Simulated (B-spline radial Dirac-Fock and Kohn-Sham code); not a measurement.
## Compton profile of Cf⁹⁵⁺

System: californium as Cf⁹⁵⁺ in the configuration 1s2 2s1.

The run's input, task.json:

```json
{"items": [{
  "Z": 98,
  "q": 95,
  "cfg": [[1, 0, 2], [2, 0, 1]],
  "A": 251,
  "rrms": 5.8435,
  "do": ["scatter"],
  "s": [0.0, 0.06, 0.08, 0.1, 0.13, 0.16, 0.2, 0.25, 0.31, 0.39, 0.5, 0.62, 0.78, 0.98, 1.23, 1.54, 1.93, 2.42, 3.04, 3.81, 4.78, 5.99, 7.52],
  "pz": [0, 0.1, 0.14, 0.2, 0.28, 0.39, 0.55, 0.77, 1.1, 1.5, 2.1, 3.0, 4.3, 6.0, 8.4, 12.0, 17.0, 23.0, 33.0, 46.0, 65.0],
  "hv_scatter": [1000, 2000, 10000, 20000, 50000, 100000, 500000, 1000000]
}]}
```

Command: `python xray_run.py task.json out`

Model: the impulse approximation on Dirac-Fock orbitals of the configuration average with a finite nucleus. Program: a B-spline atomic structure program. pz is in atomic units of momentum; subshell profiles are per electron, for a selection of subshells; open shells are spread over both j values by their weights.

```
 pz   J total  J 1s1/2   J 2s1/2
8.4   0.03277  0.00655    0.0197
 12   0.02964  0.00645    0.0167
 17   0.02476  0.00625    0.0123
 23   0.01936  0.00593   0.00750
 33   0.01324  0.00529   0.00267
 46  0.009487  0.00435  0.000791
 65  0.006729  0.00307  0.000591
```

Question: What is the peak value J(0), and which subshell contributes most to it?

Answer: J(0) = 0.03633. The 2s1/2 subshell gives the largest part, 63 %.

Mean momentum ⟨p⟩ by subshell (a.u.): 1s1/2 127, 2s1/2 47.2.

Values without a named source are computed, but for edge energies of neutral atoms, which are taken from tables.
